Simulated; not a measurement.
Program: an electronic-structure code. Geometries: PBE0-D4/def2-TZVP. ΔE: electronic, gas phase. CCSD(T)/CBS adds triple-zeta CCSD(T) − MP2 to the extrapolated MP2 energy (def2 sets, frozen cores). This one scheme is used for every species. DFT in def2-TZVPP. Each species was taken in one conformer, which may not be the lowest.

`F[SiH2]BC[SiH3]` + `BO` → `BOC[SiH3]` + `B[SiH2]F`  (substitution at a C–B bond)

| level | ΔE (kJ/mol) |
| --- | --- |
| ωB97X-V | 127.6 |
| SCS-MP2/def2-TZVPP | 131.1 |

**Question.** What does CCSD(T)/CBS give? (Estimate.)

**Answer.** The calculation gave: +135.3 kJ/mol. The listed levels differ from it by -7.7, -4.2 kJ/mol.

Largest T1 diagnostic among the species: 0.014.

In def2-TZVPP, CCSD(T) changes the Hartree–Fock value by +21.3 kJ/mol (the triples alone add +2.7 kJ/mol) and MP2 changes it by +30.6 kJ/mol. The D4 term adds +5.1 kJ/mol with B3LYP and +3.0 kJ/mol with PBE0; it sums over pairs of atoms, weighted by their polarisabilities, and B3LYP, whose exchange is more repulsive, gets the larger term.

B3LYP here is the variant with VWN-RPA as its local correlation; programs differ in this.

CCSD(T)/CBS has its own doubt, a few kJ/mol and more with outer-core shells, so smaller differences from it don't rank the levels.

Wall times of runs on species here (5 to 13 atoms): PBE0-D4/def2-TZVPP single point (4 runs), 0.65 to 3.9 s each; CCSD(T)/def2-TZVPP single point (4 runs), 2.5 s to 7.7 min each. They ran on 2 to 4 threads of Arm Neoverse V1 or Intel Xeon Platinum 8488C (where recorded). Some hosts were shared with other jobs. The program was a development build.
